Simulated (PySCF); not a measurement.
Cartesian coordinates in Å; atom numbers follow the order of the lines, from 1:
```xyz
22

W    -0.0160    0.0037   -1.6949
N    -0.0035   -0.0045    0.6026
C     0.7736   -0.8579    1.2879
C     0.8123   -0.8965    2.6758
C     0.0132   -0.0145    3.3978
C    -0.7945    0.8723    2.6913
C    -0.7725    0.8441    1.3029
H     1.3882   -1.5357    0.6917
H     1.4654   -1.6141    3.1749
H     0.0195   -0.0183    4.4900
H    -1.4417    1.5861    3.2034
H    -1.3944    1.5259    0.7189
C    -0.0259    0.0104   -3.6939
O    -0.0321    0.0148   -4.8461
C     2.0434    0.0197   -1.7262
O     3.1894    0.0268   -1.7702
C    -2.0752   -0.0096   -1.7119
O    -3.2214   -0.0120   -1.7488
C    -0.0300    2.0620   -1.7245
O    -0.0498    3.2080   -1.7690
C    -0.0102   -2.0548   -1.7312
O    -0.0018   -3.2009   -1.7774
```

[PySCF: PBE0-D3(BJ)/def2-SVP structure; σ from GIAO-KT2/pcSseg-1 (def2-TZVP on W); gas phase; scalar relativity only through the core potential; equivalent nuclei averaged; a single conformation]

Chemical shifts δ = σref − σ; 13C, 1H against TMS; 15N vs NH3; 17O vs H2O, all at this level.

```tsv
atoms	nucleus	count	δ (ppm)
N2	15N	1	279.8
H10	1H	1	7.33
C15/C17/C19/C21	13C	4	?
O16/O18/O20/O22	17O	4	383.4
C4/C6	13C	2	?
C5	13C	1	130.2
H9/H11	1H	2	6.85
O14	17O	1	?
H8/H12	1H	2	8.56
C3/C7	13C	2	149.4
C13	13C	1	200.0
```

Question: Estimate the values marked ?.

Answer: 
- C15/C17/C19/C21: 189.5 ppm, carbon bonded to O, W
- C4/C6: 119.7 ppm, carbon bonded to 2 C, H
- O14: 407.8 ppm, oxygen bonded to C

W is described by an effective core potential, so it has no shielding of its own here; spin–orbit effects on the atoms bonded to it, which can be large, are absent, and the values of these neighbours are rough. Shifts are as computed, not scaled to solution data. Of 1313 compounds with measured shifts, 239 miss one by over three times the rms of a fit or turn the order of signals round; such compounds aren't used in these exercises. Unscaled 17O shifts of doubly bonded oxygen tend to come out too high, by tens of ppm or more. Experimental scales use liquid or dissolved standards, which lie at an offset from isolated NH3 (liquid NH3: subtract about 20 ppm) and H2O (liquid H2O: subtract about 36 ppm). Unscaled 15N shifts of sp2 nitrogen come out 20 to 40 ppm too high even then.

Timing: the KT2/pcSseg-1 W:def2-TZVP NMR shielding run behind this (22 atoms in its input) needed 71 s (wall time) on 2 threads of Intel Xeon 6975P-C, with a peak memory of 2.6 GiB. The host was shared, so the time is rough.
